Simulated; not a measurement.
The gradient vanishes at this geometry of [InHF]+ (point group C∞v).

```xyz
3

In     0.0727     0.0000    -0.0037
H      1.7253     0.0000    -0.0874
F     -1.7979     0.0000     0.0910
```
Charge +1, spin multiplicity 1.

Q: Is this stationary point a minimum or a saddle point for PBE/def2-TZVP with def2 ECPs, restricted as run? Give the evidence from the Hessian.

A: Minimum. Modes (cm⁻¹): 450, 450, 675, 1959.
